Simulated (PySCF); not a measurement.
Geometry:
```csv
atom,x (Å),y (Å),z (Å)
In1,0.015,-0.034,-2.515
C2,0.011,0.012,-0.195
N3,-0.107,1.075,0.628
C4,-0.238,2.443,0.166
C5,-0.098,0.687,1.950
C6,0.034,-0.667,1.952
N7,0.100,-1.052,0.631
C8,0.234,-2.419,0.169
H9,-1.203,2.589,-0.336
H10,-0.163,3.119,1.026
H11,0.561,2.674,-0.550
H12,-0.179,1.393,2.771
H13,0.092,-1.374,2.775
H14,1.027,-2.477,-0.589
H15,0.496,-3.061,1.019
H16,-0.704,-2.767,-0.284
H17,1.735,-0.115,-2.844
H18,-0.788,1.477,-2.890
H19,-0.887,-1.510,-2.801
```

Computational details: GIAO KT2/pcSseg-1 (def2-TZVP on In) shieldings, geometry: PBE0-D3(BJ)/def2-SVP, in PySCF 2.14 (no solvent, a single conformation, equivalent nuclei averaged, scalar relativity only through the core potential).

Shifts are taken against calculated references (same method and geometry level): ¹³C, ¹H against TMS; NH3 for ¹⁵N.

```
                 atoms  nucleus  count  δ (ppm)
                 N3/N7      ¹⁵N      2    204.0
                 C4/C8      ¹³C      2     40.3
           H17/H18/H19       ¹H      3     4.57
                 C5/C6      ¹³C      2    116.3
H9/H10/H11/H14/H15/H16       ¹H      6        ?
                    C2      ¹³C      1        ?
               H12/H13       ¹H      2     6.62
```

**Question.** Complete the table.

**Answer.** 
- C2: 177.9 ppm, carbon bonded to In, 2 N
- H9/H10/H11/H14/H15/H16: 3.80 ppm, hydrogen on a carbon bonded to N

In is described by an effective core potential, so it has no shielding of its own here; spin–orbit effects on the atoms bonded to it, which can be large, are absent, and the values of these neighbours are rough. Shifts are as computed, not scaled to solution data. Of 1211 compounds with measured shifts, 218 miss one by over three times the rms of a fit or turn the order of signals round; such compounds aren't used in these exercises. Experimental scales use liquid or dissolved standards, which lie at an offset from isolated NH3 (liquid NH3: subtract about 20 ppm). Unscaled 15N shifts of sp2 nitrogen come out 20 to 40 ppm too high even then.

The KT2/pcSseg-1 In:def2-TZVP NMR shielding run behind this (19 atoms in its input) took 57 s (wall time) on one thread of Arm Neoverse V2, with a peak memory of 1 GiB. The host was shared with other jobs.
